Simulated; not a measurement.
Bk LVIII, 40 electrons, occupied as [Kr] 4d2 4f2 (not the ground configuration). Method: Dirac Kohn-Sham, PBE, spin-unpolarised, spherical densities, point nucleus; open shells fill j = l - 1/2 first; computed with a radial shooting solver on a logarithmic mesh with Libxc functionals.

Normalised radial functions P(r) = r R(r) (large component), r in bohr:

```
   r/bohr * 3d5/2 (the largest magnitude, 2.83, reaches the edge; | marks zero)
 0.001054 *
  0.00134 *
 0.001703 *
 0.002148 *
 0.002731 *
 0.003472 *
 0.004413 *
 0.005566 *
 0.007075 *
 0.008995 |*
  0.01143 |*
  0.01442 | *
  0.01833 |   *
   0.0233 |      *
  0.02963 |           *
  0.03736 |                 *
   0.0475 |                           *
  0.06038 |                                     *
  0.07676 |                                                *
   0.0968 |                                                      *
   0.1231 |                                                     *
   0.1564 |                                            *
   0.1989 |                             *
   0.2508 |               *
   0.3188 |     *
   0.4053 |*
   0.5152 *
   0.6498 *
    0.826 *
```

3d5/2: eigenvalue -7119.7 eV, 0 radial nodes, <r> = 0.129 bohr, 90 % of the charge inside 0.198 bohr.

The run behind this took 0.11 s of wall time on one thread (processor not recorded).
